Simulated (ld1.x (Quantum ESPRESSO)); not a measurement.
**Ta (Z = 73): PAW pseudisation with Wu–Cohen, scalar-relativistic reference atom.**

| Quantity | Value |
| --- | --- |
| Element | Ta |
| Generator | ld1.x (Quantum ESPRESSO) 7.5 |
| Type | PAW |
| Functional | Wu–Cohen |
| Relativity | scalar-relativistic |
| Frozen core | [Kr] 4d10 4f14 |
| Valence charge | 13 |
| Reference configuration | 5s2 5p6 5d3 6s0 6p0 (charge +2) |
| Partial waves | 5s (bound): rcut 1.80, rcutus 2.15 bohr; 6s (bound, empty): rcut 1.80, rcutus 2.15 bohr; 5p (bound): rcut 1.70, rcutus 2.35 bohr; 6p (bound, empty): rcut 1.70, rcutus 2.35 bohr; 5d (bound): rcut 1.95, rcutus 2.15 bohr; 5d channel at -0.9 Ry: rcut 1.95, rcutus 2.15 bohr |
| Local potential | all-electron potential smoothed inside 2.10 bohr (lloc = -1) |
| Core correction | a·sin(br)/r model core inside 1.65 bohr |
| Augmentation charge | BESSEL, radius 1.85 bohr |

Results:

- Largest excitation error: -977 meV (all-electron minus pseudo) for 5s2 5p5 5d3 6s2 6p0, out of 7 test configurations
- Lowest eigenvalue of the overlap operator: -4.19 (p channel); it is negative, so in a basis up to 400 Ry S is not positive definite and the file is unfit for use

The ghost test of this file was not conclusive. Its overlap operator is not positive definite in a basis up to 400 Ry (lowest eigenvalue s -0.01, p -4.19), so the file is unfit for use: the generalised eigenproblem breaks down once the basis is large enough, and its test numbers describe a broken file.

Generation and tests took about 2.9 s on one core of a shared server CPU.
